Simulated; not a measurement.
The numbers below are computed, except where a source is named.
Species: Ra69+. Configuration: [Ar] 3d1 (the NIST ground configuration).

Level of theory: Dirac Kohn-Sham, PBE, spin-unpolarised, spherical densities, finite nucleus; open shells are shared between the two j in proportion to 2j + 1; Fermi nuclear charge, rms radius 5.7211 fm (a radial shooting solver on a logarithmic mesh with Libxc functionals).

Energy parts (eV):
| part | energy |
|---|---|
| total | -532250.07 |
| kinetic | 661199.89 |
| electron-nucleus | -1241828.38 |
| Hartree | 54742.86 |
| exchange-correlation | -6364.44 |

Orbitals (lengths in bohr, moments of r in powers of bohr):
| orbital | occ. | eigenvalue (eV) | <r^4> | <r> | small-component weight |
|---|---|---|---|---|---|
| 1s1/2 | 2 | -109561.4 | 2.475e-07 | 0.01457 | 1.15e-01 |
| 2s1/2 | 2 | -24585.26 | 0.00003307 | 0.06002 | 2.72e-02 |
| 2p1/2 | 2 | -23942.90 | 0.00001906 | 0.04884 | 2.72e-02 |
| 2p3/2 | 4 | -20823.23 | 0.00003314 | 0.05829 | 2.35e-02 |
| 3s1/2 | 2 | -9577.051 | 0.0009560 | 0.1486 | 1.04e-02 |
| 3p1/2 | 2 | -9327.149 | 0.0007899 | 0.1389 | 1.03e-02 |
| 3p3/2 | 4 | -8511.468 | 0.001137 | 0.1535 | 9.32e-03 |
| 3d3/2 | 0.4 | -8173.716 | 0.0006619 | 0.1310 | 9.09e-03 |
| 3d5/2 | 0.6 | -7993.532 | 0.0007362 | 0.1354 | 8.84e-03 |

The highest occupied level is 3d5/2 at -7993.5 eV. For comparison, the ionisation energy in NIST's Atomic Spectra Database is 8250 eV (theoretical). In exact Kohn-Sham theory the highest level is minus the ionisation energy, but local and semilocal functionals leave it too shallow, through self-interaction and a potential that decays too fast; potentials with the right tail come closer. The electron density at the nucleus is 4.413e+06 e/bohr^3. The density falls to 0.001 e/bohr^3 at r = 0.49 bohr. Summed over all electrons, <r^2> = 0.2575 bohr^2, which gives a Langevin (diamagnetic) susceptibility term of -0.204 x 10^-6 cm^3/mol.

Beside tabulated values, note that spin-unpolarised runs miss the spin-polarisation part of the exchange energy of open shells.

Cost: the calculation behind this needed 0.07 s of wall time on one thread (processor not recorded).
